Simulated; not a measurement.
Results of a calculation; reference values are marked as such.
Cn I, configuration [Rn] 5f14 6d10 7p2 (a chosen configuration; the ground configuration is not known).

Code: a radial shooting solver on a logarithmic mesh with Libxc functionals. Model: scalar-relativistic Kohn-Sham, PBE, spin-unpolarised, spherical densities, finite nucleus; Fermi nuclear charge, rms radius 6.07 fm (estimated from 0.836 A^(1/3) + 0.57 fm).

Energy parts (eV):
total: -1276442.42
kinetic: 1688998.28
electron-nucleus: -3401290.21
Hartree: 454419.63
exchange-correlation: -18570.13

Orbitals (lengths in bohr, moments of r in powers of bohr; <r^-3> diverges for s and p1/2):
[
 {"orbital": "1s", "occ.": "2", "eigenvalue (eV)": "-192151.9", "<1/r>": "187.1", "<r^-3>": "-", "<r^4>": "6.223e-08", "<r>": "0.009809"},
 {"orbital": "2s", "occ.": "2", "eigenvalue (eV)": "-39114.16", "<1/r>": "44.17", "<r^-3>": "-", "<r^4>": "7.572e-06", "<r>": "0.04119"},
 {"orbital": "2p", "occ.": "6", "eigenvalue (eV)": "-29392.66", "<1/r>": "31.38", "<r^-3>": "116100", "<r^4>": "9.213e-06", "<r>": "0.04156"},
 {"orbital": "3s", "occ.": "2", "eigenvalue (eV)": "-10479.40", "<1/r>": "15.73", "<r^-3>": "-", "<r^4>": "0.0002699", "<r>": "0.1076"},
 {"orbital": "3p", "occ.": "6", "eigenvalue (eV)": "-7885.943", "<1/r>": "12.28", "<r^-3>": "30560", "<r^4>": "0.0004015", "<r>": "0.1173"},
 {"orbital": "3d", "occ.": "10", "eigenvalue (eV)": "-6309.551", "<1/r>": "11.04", "<r^-3>": "2681", "<r^4>": "0.0003246", "<r>": "0.1083"},
 {"orbital": "4s", "occ.": "2", "eigenvalue (eV)": "-2989.925", "<1/r>": "6.875", "<r^-3>": "-", "<r^4>": "0.005038", "<r>": "0.2295"},
 {"orbital": "4p", "occ.": "6", "eigenvalue (eV)": "-2150.838", "<1/r>": "5.581", "<r^-3>": "8871", "<r^4>": "0.008207", "<r>": "0.2577"},
 {"orbital": "4d", "occ.": "10", "eigenvalue (eV)": "-1551.107", "<1/r>": "4.990", "<r^-3>": "733.9", "<r^4>": "0.009999", "<r>": "0.2662"},
 {"orbital": "4f", "occ.": "14", "eigenvalue (eV)": "-994.2834", "<1/r>": "4.629", "<r^-3>": "172.2", "<r^4>": "0.009096", "<r>": "0.2527"},
 {"orbital": "5s", "occ.": "2", "eigenvalue (eV)": "-773.8985", "<1/r>": "3.255", "<r^-3>": "-", "<r^4>": "0.07297", "<r>": "0.4531"},
 {"orbital": "5p", "occ.": "6", "eigenvalue (eV)": "-494.9674", "<1/r>": "2.658", "<r^-3>": "2530", "<r^4>": "0.1338", "<r>": "0.5246"},
 {"orbital": "5d", "occ.": "10", "eigenvalue (eV)": "-276.9030", "<1/r>": "2.269", "<r^-3>": "184.7", "<r^4>": "0.2302", "<r>": "0.5920"},
 {"orbital": "6s", "occ.": "2", "eigenvalue (eV)": "-140.6563", "<1/r>": "1.477", "<r^-3>": "-", "<r^4>": "1.286", "<r>": "0.9274"},
 {"orbital": "5f", "occ.": "14", "eigenvalue (eV)": "-77.5886", "<1/r>": "1.829", "<r^-3>": "31.39", "<r^4>": "0.5740", "<r>": "0.7094"},
 {"orbital": "6p", "occ.": "6", "eigenvalue (eV)": "-66.2134", "<1/r>": "1.129", "<r^-3>": "500.0", "<r^4>": "3.358", "<r>": "1.165"},
 {"orbital": "6d", "occ.": "10", "eigenvalue (eV)": "-12.6892", "<1/r>": "0.7637", "<r^-3>": "20.44", "<r^4>": "19.42", "<r>": "1.695"},
 {"orbital": "7p", "occ.": "2", "eigenvalue (eV)": "-2.9337", "<1/r>": "0.3201", "<r^-3>": "30.56", "<r^4>": "559.8", "<r>": "3.918"}
]

The highest occupied level is 7p at -2.934 eV. The electron density at the nucleus is 4.054e+07 e/bohr^3 (large components only).

Run time: the run behind this took 0.16 s (wall time) on one thread (processor not recorded).
